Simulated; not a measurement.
`C[SiH](F)[ZnH]` + `OCO[SiH3]` → `C[SiH](O)F` + `[SiH3]O[CH2][ZnH]`  (redistribution)

Gas-phase electronic energies from the program, PBE0-D4/def2-TZVP geometries. CCSD(T)/CBS adds triple-zeta CCSD(T) − MP2 to the extrapolated MP2 energy (def2 sets, frozen cores). Functionals use def2-TZVPP. B3LYP here is the variant with VWN-RPA as its local correlation; programs differ in this. Scalar relativity is left out up to krypton. Each species was taken in one conformer, which may not be the lowest.

CCSD(T)/CBS gives -136.8 kJ/mol.

Q: Another level gave -130.9 kJ/mol. Which?
A. MP2/def2-TZVPP
B. B3LYP-D4/def2-TZVPP
C. ωB97M-V/def2-TZVPP
D. PBE/def2-TZVPP

A: C. ωB97M-V -130.9, PBE -111.1, B3LYP-D4 -126.9, MP2/def2-TZVPP -148.5 kJ/mol.

Largest T1 diagnostic among the species: 0.014.

In def2-TZVPP, CCSD(T) changes the Hartree–Fock value by −10.6 kJ/mol (the triples alone add −0.4 kJ/mol) and MP2 changes it by −23.4 kJ/mol. From PBE to PBE0 (25 % exact exchange), in def2-TZVPP and without D4, ΔE moves by −3.9 kJ/mol.

CCSD(T)/CBS has its own doubt, a few kJ/mol, so smaller differences from it don't rank the levels.

Wall-clock times of runs on species here (9 to 10 atoms): PBE0-D4/def2-TZVPP single point (4 runs), 2.3 to 3.5 s each; PBE0-D4/def2-TZVP vibrational analysis (3 runs), 1.8 to 2.4 min each. They ran on 2 to 4 threads of Arm Neoverse V1 or Arm Neoverse V2 (where recorded). Some hosts were shared, so the times are rough. The program was a development build.
